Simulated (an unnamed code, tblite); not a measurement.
Removing and adding an electron: C21H28, a nanocrystal cut from hexagonal diamond. Charge 0, multiplicity 1. Geometry: PBE-D4/def2-SVP. The unnamed code, gas phase; energy differences of separate SCF runs; the oxidised species was run as a doublet alone; the reduced species was run as a doublet alone.

Cartesian coordinates in Å:
```
C 0.736 1.086 2.806
C 0.890 -0.265 2.065
C -2.009 -0.903 1.447
C -1.781 -2.277 0.774
C -1.343 1.554 1.497
C 0.043 2.101 1.879
C -1.214 0.206 0.726
C 0.308 -0.180 0.640
C -0.934 -2.092 -0.489
C 0.458 -1.543 -0.123
C 0.907 2.291 0.622
C 1.057 0.950 -0.157
C 2.548 0.589 -0.325
C 1.337 -1.348 -1.372
C 2.713 -0.805 -0.973
C -1.771 0.297 -0.726
C -1.608 -1.094 -1.452
C -1.043 1.392 -1.510
C 0.440 1.021 -1.586
C -0.740 -0.962 -2.714
C 0.620 -0.364 -2.319
H 0.140 0.964 3.735
H 1.725 1.483 3.118
H 0.384 -1.085 2.615
H 1.954 -0.571 2.005
H -1.732 -0.933 2.521
H -3.082 -0.616 1.423
H -1.260 -2.975 1.464
H -2.746 -2.758 0.512
H -1.941 1.403 2.421
H -1.900 2.303 0.896
H -0.071 3.072 2.406
H -0.811 -3.068 -1.007
H 0.959 -2.276 0.549
H 1.909 2.665 0.924
H 0.474 3.081 -0.027
H 3.064 0.638 0.656
H 3.016 1.381 -0.948
H 1.453 -2.327 -1.887
H 3.195 -1.515 -0.268
H 3.370 -0.754 -1.866
H -2.851 0.549 -0.650
H -2.611 -1.484 -1.728
H -1.176 2.378 -1.022
H -1.476 1.510 -2.523
H 0.992 1.808 -2.145
H -0.591 -1.963 -3.173
H -1.243 -0.342 -3.484
H 1.243 -0.221 -3.227
```

The xTB rows come from tblite. Single mean-field runs in def2-TZVP are fitted with def2-universal-jkfit.

**Question.** Estimate orbital energies and vertical ionisation energies and electron affinities at: GFN1-xTB; GFN2-xTB; PBE-D4/def2-TZVP; PBE0-D4/def2-TZVP.

**Answer.** 
```tsv
level	−HOMO (eV)	vertical IE (eV)	−LUMO (eV)	vertical EA (eV)	HOMO–LUMO gap (eV)	IE − EA (eV)	remarks
GFN1-xTB	11.38	13.38	3.32	1.46	8.06	11.92	–
GFN2-xTB	10.19	12.15	-0.03	-2.04	10.22	14.19	–
PBE-D4/def2-TZVP	5.73	–	0.08	-1.27	5.66	–	HOMO above zero (-1 doublet)
PBE0-D4/def2-TZVP	6.91	8.33	-0.73	-1.68	7.64	10.01	HOMO above zero (-1 doublet)
```

Run but left out: PBE-D4/def2-TZVP (charge +1 doublet: an occupied level 0.00 eV above an empty one).   A HOMO above zero means that the electron is unbound at that level or that self-interaction error raises the level; the energy of removing that electron tells which. Raw xTB energy differences between charge states are shifted by several eV; the methods need an empirical correction for them. Sets without diffuse functions give affinities that are too small. A negative affinity means that the extra electron isn't bound; its size then hangs on the basis.

Wall times with 49 atoms in the input: PBE-D4/def2-TZVP single point in the unnamed code (2 runs), 9 to 13 s each on one NVIDIA H100 GPU, with 2 threads; PBE0-D4/def2-TZVP single point in the unnamed code (3 runs), 9.5 to 27 s each on one NVIDIA H100 GPU, with 2 threads. They ran on 2 threads of AMD EPYC 7R13, plus one NVIDIA H100 GPU. The hosts and some GPUs were shared, so the times are rough. The unnamed code was a development build.
